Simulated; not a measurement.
Reaction (redistribution): `N[Si](N)(F)F` + `FC[SiH2][SiH2]F` → `N[Si](N)(F)CF` + `F[SiH2][SiH2]F`

Isolated molecules relaxed with PBE0-D4/def2-TZVP; ΔE leaves out vibrations. CCSD(T)/CBS is the MP2 limit (def2-TZVPP, def2-QZVPP) plus CCSD(T) − MP2 in def2-TZVPP, frozen cores. This one scheme is used for every species. Each species was taken in one conformer, which may not be the lowest.

| species | CCSD/CBS(def2) energy (Eh) |
| --- | --- |
| `N[Si](N)(F)F` | -600.67130 |
| `FC[SiH2][SiH2]F` | -819.41284 |
| `N[Si](N)(F)CF` | -639.83520 |
| `F[SiH2][SiH2]F` | -780.23451 |

Task: Work out ΔE.

Result: ΔE = (-639.83520) + (-780.23451) − (-600.67130) − (-819.41284) = 0.01443 Eh = +37.9 kJ/mol. CCSD(T)/CBS gives +38.1 kJ/mol.

Largest T1 diagnostic among the species: 0.012.

Wall times of runs on species here: PBE0-D4/def2-TZVP vibrational analysis (3 runs), 3.8 to 6.4 min each. They ran on 4 threads of AMD EPYC or Arm Neoverse N1. Shared hosts; development build.
